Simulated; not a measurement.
Two isomers of C3H8OSi: A = `OC/C=C/[SiH3]`, B = `OC1([SiH3])CC1`.

Isolated molecules relaxed with PBE0-D4/def2-TZVP; ΔE leaves out vibrations. CCSD(T)/CBS is the MP2 limit (def2-TZVPP, def2-QZVPP) plus CCSD(T) − MP2 in def2-TZVPP, frozen cores. DFT in def2-TZVPP. B3LYP here is the variant with VWN-RPA as its local correlation; programs differ in this. One conformer a species, not always the lowest.

Question: Which isomer does CCSD(T)/CBS put lower? Give the gap. (Best estimate.)

Answer: the program gave: A, by 33.7 kJ/mol.

Question: Give E(B) − E(A) in kJ/mol with CCSD/def2-TZVPP, B3LYP-D4, HF/def2-TZVPP, MP2/def2-TZVPP, CCSD(T)/def2-TZVPP, r2SCAN-D4, PBE0-D4. (Estimate.)

Answer: The calculation gave: CCSD/def2-TZVPP 33.8, B3LYP-D4 38.6, HF/def2-TZVPP 52.8, MP2/def2-TZVPP 22.5, CCSD(T)/def2-TZVPP 33.6, r2SCAN-D4 23.4, PBE0-D4 17.3. None reverses the order clearly.

Largest T1 diagnostic: 0.011.

In def2-TZVPP, CCSD(T) changes the Hartree–Fock value by −19.2 kJ/mol (the triples alone add −0.2 kJ/mol) and MP2 changes it by −30.2 kJ/mol. From PBE to PBE0 (25 % exact exchange), in def2-TZVPP and without D4, E(B) − E(A) moves by −4.8 kJ/mol.

Wall times of runs on species here (13 atoms): PBE0-D4/def2-TZVPP single point (2 runs), 2.2 to 3.1 s each; PBE0-D4/def2-TZVP vibrational analysis, 3.1 min. They ran on 4 threads of Arm Neoverse V1 or Intel Xeon Platinum 8488C. The hosts were shared with other jobs. The program was a development build.
